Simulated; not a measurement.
At3+, 82 electrons, occupied as [Hg] 6p1 7s1 (not the ground configuration). Calculated with a radial shooting solver on a logarithmic mesh with Libxc functionals: Dirac Kohn-Sham, PBE, spin-unpolarised, spherical densities, finite nucleus; open shells fill j = l - 1/2 first; Fermi nuclear charge, rms radius 5.5391 fm.

Unscreened Slater integrals over Kohn-Sham orbitals (cm^-1). Large and small components are both included. Empty in this configuration: 6p3/2.

F0(7s1/2,7s1/2): 50724
F0(7s1/2,6p1/2): 60833
G1(7s1/2,6p1/2): 5979.1
F0(7s1/2,6s1/2): 62038
G0(7s1/2,6s1/2): 3583.3
F0(7s1/2,5d5/2): 65534
G2(7s1/2,5d5/2): 3658.6
F0(7s1/2,6p3/2): 59779
G1(7s1/2,6p3/2): 8279.5
F0(6p1/2,6p1/2): 95386
F0(6p1/2,6s1/2): 100940
G1(6p1/2,6s1/2): 68781
F0(6p1/2,5d5/2): 114380
G3(6p1/2,5d5/2): 15747
F0(6p1/2,6p3/2): 90506
G2(6p1/2,6p3/2): 48025
F0(6s1/2,6s1/2): 107970
F0(6s1/2,5d5/2): 126340
G2(6s1/2,5d5/2): 26060
F0(6s1/2,6p3/2): 94925
G1(6s1/2,6p3/2): 57511
F0(5d5/2,5d5/2): 175560
F2(5d5/2,5d5/2): 92734
F4(5d5/2,5d5/2): 62500
F0(5d5/2,6p3/2): 105280
F2(5d5/2,6p3/2): 35130
G1(5d5/2,6p3/2): 11929
G3(5d5/2,6p3/2): 10929
F0(6p3/2,6p3/2): 86528
F2(6p3/2,6p3/2): 47585

Run time: the run behind this took 0.24 s of wall time on one thread (processor not recorded).
